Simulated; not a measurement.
C₄H₁₂Cu, that is [CuMe4]- with one electron fewer. Charge 0, multiplicity 2. Geometry PBE-D4/def2-SVPD, that of the charge -1 singlet.

```tsv
atom	x (Å)	y (Å)	z (Å)
Cu1	0.0000	0.0000	0.0000
C2	-1.3732	0.8294	-1.1913
H3	-1.4528	0.3518	-2.1903
H4	-1.1162	1.9034	-1.3229
H5	-2.3620	0.7808	-0.6854
C6	-0.5018	1.2677	1.4608
H7	-0.8587	0.6726	2.3299
H8	-1.2880	1.9977	1.1754
H9	0.4074	1.8203	1.7834
C10	1.3739	-0.8287	1.1910
H11	2.3699	-0.7030	0.7124
H12	1.1725	-1.9196	1.2647
H13	1.4067	-0.3959	2.2128
C14	0.5011	-1.2683	-1.4605
H15	-0.3961	-1.8721	-1.7194
H16	1.3343	-1.9534	-1.1980
H17	0.7829	-0.6824	-2.3624
```

At PBE-D4/def2-TZVPD the gap within one spin of the charge 0 doublet nearly closes, so an electron or hole may be smeared out by delocalisation error.

Problem. Estimate the α-spin orbital energies around the gap (eV) with PBE-D4/def2-TZVPD, r2SCAN-D4/def2-TZVPD, PBE0-D4/def2-TZVPD.

Solution. 
```json
{"orbital": "HOMO−5", "PBE-D4/def2-TZVPD": "-7.10", "r2SCAN-D4/def2-TZVPD": "-7.44", "PBE0-D4/def2-TZVPD": "-9.42"}
{"orbital": "HOMO−4", "PBE-D4/def2-TZVPD": "-6.80", "r2SCAN-D4/def2-TZVPD": "-7.04", "PBE0-D4/def2-TZVPD": "-9.06"}
{"orbital": "HOMO−3", "PBE-D4/def2-TZVPD": "-6.72", "r2SCAN-D4/def2-TZVPD": "-6.96", "PBE0-D4/def2-TZVPD": "-8.98"}
{"orbital": "HOMO−2", "PBE-D4/def2-TZVPD": "-6.49", "r2SCAN-D4/def2-TZVPD": "-6.65", "PBE0-D4/def2-TZVPD": "-8.44"}
{"orbital": "HOMO−1", "PBE-D4/def2-TZVPD": "-6.16", "r2SCAN-D4/def2-TZVPD": "-6.50", "PBE0-D4/def2-TZVPD": "-7.43"}
{"orbital": "HOMO", "PBE-D4/def2-TZVPD": "-6.07", "r2SCAN-D4/def2-TZVPD": "-6.29", "PBE0-D4/def2-TZVPD": "-7.08"}
{"orbital": "LUMO", "PBE-D4/def2-TZVPD": "-2.16", "r2SCAN-D4/def2-TZVPD": "-2.11", "PBE0-D4/def2-TZVPD": "-1.21"}
{"orbital": "LUMO+1", "PBE-D4/def2-TZVPD": "-0.44", "r2SCAN-D4/def2-TZVPD": "0.20", "PBE0-D4/def2-TZVPD": "0.18"}
{"orbital": "LUMO+2", "PBE-D4/def2-TZVPD": "0.24", "r2SCAN-D4/def2-TZVPD": "0.76", "PBE0-D4/def2-TZVPD": "0.80"}
{"orbital": "LUMO+3", "PBE-D4/def2-TZVPD": "0.29", "r2SCAN-D4/def2-TZVPD": "0.95", "PBE0-D4/def2-TZVPD": "0.87"}
{"orbital": "LUMO+4", "PBE-D4/def2-TZVPD": "0.30", "r2SCAN-D4/def2-TZVPD": "1.01", "PBE0-D4/def2-TZVPD": "0.90"}
{"orbital": "LUMO+5", "PBE-D4/def2-TZVPD": "1.28", "r2SCAN-D4/def2-TZVPD": "1.90", "PBE0-D4/def2-TZVPD": "1.83"}
{"orbital": "β HOMO", "PBE-D4/def2-TZVPD": "-5.56", "r2SCAN-D4/def2-TZVPD": "-5.58", "PBE0-D4/def2-TZVPD": "-6.27"}
{"orbital": "β LUMO", "PBE-D4/def2-TZVPD": "-5.53", "r2SCAN-D4/def2-TZVPD": "-5.44", "PBE0-D4/def2-TZVPD": "-4.76"}
```

Wall-clock times with 17 atoms in the input: PBE-D4/def2-TZVPD single point, 4.9 s; r2SCAN-D4/def2-TZVPD single point, 23 s; PBE0-D4/def2-TZVPD single point, 39 s. They ran on 4 threads of Intel Xeon 6975P-C. Launch command: `dft run in.yaml --threads 4 --pin off --events-out ev --progress --plain --max-ram 8704MiB`. The times give a sense of scale, and aren't a controlled comparison. The hosts were shared, and the program was a development build.
